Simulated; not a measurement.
Reaction (ligand exchange at the Si–C bond): `O[C@@H](F)[Si@H](O)F` + `[OH][GeH3]` → `O[SiH](F)[O][GeH3]` + `OCF`

Computed with an electronic-structure code on PBE0-D4/def2-TZVP structures; ΔE is electronic, products minus reactants. CCSD(T)/CBS adds triple-zeta CCSD(T) − MP2 to the extrapolated MP2 energy (def2 sets, frozen cores). Functionals use def2-TZVPP. For Ge outer-core shells are correlated without core-valence functions, which leaves a few kJ/mol of doubt a bond. Scalar relativity is left out up to krypton. One conformer a species, not always the lowest.

`O[C@@H](F)[Si@H](O)F`:

Cartesian coordinates in Å:
```
O -0.171 1.260 1.233
C 0.420 0.041 0.954
F 0.110 -0.886 1.949
Si -0.162 -0.642 -0.723
O 0.536 0.161 -1.953
F -1.740 -0.368 -0.685
H -1.122 1.185 1.093
H 1.500 0.208 1.008
H 0.073 -2.078 -0.944
H 0.557 1.120 -1.932
```

`[OH][GeH3]`:

```xyz
6

O     0.802   -0.326    1.065
Ge   -0.160    0.260   -0.318
H     0.584   -1.228    1.310
H     0.334    1.691   -0.542
H    -1.659    0.230    0.036
H     0.099   -0.626   -1.551
```

`O[SiH](F)[O][GeH3]`:

Z-matrix (Å, degrees):
```
Si
F 1 1.596
O 1 1.604 2 111.1
O 1 1.633 2 108.1 3 118.5
H 1 1.472 2 106.4 3 -119.7
Ge 3 1.786 1 134.6 2 87.5
H 4 0.958 1 118.8 2 42.5
H 6 1.534 3 107.6 1 81.0
H 6 1.535 3 108.6 1 -40.1
H 6 1.532 3 104.9 1 -159.8
```

`OCF`:

Z-matrix (Å, degrees):
```
C
F 1 1.381
O 1 1.370 2 111.1
H 1 1.091 2 107.8 3 -117.4
H 1 1.096 2 106.3 3 123.2
H 3 0.962 1 109.3 2 70.7
```

Task: Is it downhill or uphill in electronic energy at CCSD(T)/CBS, and by how much? (Estimate.)

Result: the program gave: Downhill: ΔE = -40.4 kcal/mol.

Task: What do these levels give: LDA (SPW92), PBE0-D4, CAM-B3LYP-D4, BHLYP, CCSD/def2-TZVPP, CCSD/CBS(def2)? (Estimate.)

Result: the program gave: LDA (SPW92) -35.2, PBE0-D4 -37.9, CAM-B3LYP-D4 -40.4, BHLYP -42.7, CCSD/def2-TZVPP -41.7, CCSD/CBS(def2) -41.3 kcal/mol.

Task: What do rigid-rotor, harmonic-oscillator terms from PBE0-D4/def2-TZVP frequencies (298.15 K, 1 bar) make of the CCSD(T)/CBS value? (Best estimate.)

Result: the program gave: ΔZPE = +1.1 kcal/mol, ΔH = -39.3 kcal/mol, ΔS = 13 J/(mol·K), ΔG = -40.2 kcal/mol. Modes under 50 cm⁻¹ make the entropy rough.

Largest T1 diagnostic among the species: 0.012.

At CCSD(T), def2-SVP lies +1.0 kcal/mol from the extrapolated value and def2-TZVPP −0.4 kcal/mol. Leaving LDA and LC-ωPBE aside and taking each functional with its dispersion term where it has one, the values, not all of them listed here, spread over 8.6 kcal/mol, from BHLYP-D4 to revPBE-D4. In def2-TZVPP, CCSD(T) changes the Hartree–Fock value by +6.1 kcal/mol (the triples alone add +1.0 kcal/mol) and MP2 changes it by +5.3 kcal/mol.

Wall-clock times of runs on species here (6 to 10 atoms): revPBE-D4/def2-TZVPP single point (4 runs), 0.35 to 1.4 s each; BHLYP-D4/def2-TZVPP single point (4 runs), 0.45 to 2.7 s each; CAM-B3LYP-D4/def2-TZVPP single point (4 runs), 0.5 to 3 s each; B3LYP-D4/def2-TZVPP single point (4 runs), 0.55 to 4.7 s each; PBE0-D4/def2-TZVP relaxation (4 runs), 2.2 to 40 s each; CCSD(T)/def2-TZVPP single point (4 runs), 2.5 s to 4.1 min each. They ran on 2 to 4 threads of various Arm Neoverse and Intel Xeon processors (where recorded). Some hosts were shared, so the times are rough. The program was a development build.
